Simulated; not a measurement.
Coupled-cluster diagnostics for TiSi4.

Geometry of the singlet (r2SCAN-D4/def2-SVP):

```xyz
5

Ti   -0.662    1.635   -0.736
Si    1.324    0.414   -0.310
Si   -0.762   -0.722   -0.958
Si   -0.577    0.347    1.252
Si    0.677   -1.675    0.751
```

Correlated methods freeze 25 core orbitals; core or outer-core shells of Ti are correlated, in sets that lack core-valence functions. The structure comes from a short search, and lower isomers may exist.

Question: Estimate the CCSD(T) correlation energy, the shares of MP2 and (T), T1 and the reference's ⟨S²⟩ for: charge 0, singlet, own geometry in def2-TZVPP; and the rough time on 4 threads of Arm Neoverse V2 on a shared host.

Answer: 
```csv
state,basis,correlation (eV),MP2 share (%),(T) share (%),T1,⟨S²⟩ (pure),wall time,remarks
"charge 0, singlet, own geometry",def2-TZVPP,-27.991,91.7,10.2,0.102,0.00 (0.00),4.3 min,"large T1 (0.102), restricted SCF unstable"
```
Customary marks for T1 are 0.02 (closed shells), 0.045 (open shells) and about 0.05 (3d metals). T1 exceeds 0.02 in 1 of 1 rows and 0.045 in 1; the higher it lies, the less the single-reference result can be trusted.
